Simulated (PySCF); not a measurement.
## Two-component Hartree-Fock for At⁸⁴⁺ (astatine, charge +84)

Start: 1s1; 1s1/2 filled at m_j = +1/2. Calculated with PySCF 2.14 in an uncontracted even-tempered set (14 s from 330 bohr⁻², ratio 2.4; 12 p from 430 bohr⁻², ratio 2.4; 3 d from 1300 bohr⁻², ratio 2.6; 3 f from 2000 bohr⁻², ratio 2.6): generalised Hartree-Fock with the X2C-1e Hamiltonian and a Gaussian nucleus; one run each with spin-orbit coupling (SO) switched off, then screened by Boettger's factors, then bare.

```
spinor shell  electrons  ε, spin-free (eV)  ε, screened SO (eV)  ε, bare SO (eV)  weight of nominal j (screened SO)  rms radius, screened SO (bohr)
       1s1/2          1          -110088.2            -110088.2        -110088.2                              1.000                          0.0170
```

| quantity | spin-free | screened SO | bare SO |
| --- | --- | --- | --- |
| E (hartree) | -4045.66547 | -4045.66547 | -4045.66547 |
| M_J | 1/2 | 1/2 | 1/2 |
| ⟨J²⟩ | 0.750 | 0.750 | 0.750 |
| ⟨L²⟩ | 0.000 | 0.000 | 0.000 |
| ⟨S²⟩ | 0.750 | 0.750 | 0.750 |

Breit and QED terms are absent; they matter most for the inner s and p1/2 levels.

Densities and radii are taken from the X2C orbitals without a picture-change correction, which distorts them close to the nucleus.

Without spin-orbit coupling the j labels of p, d and f shells carry no meaning; the spin-free column gives the mean over the occupied spinors of each nl shell.
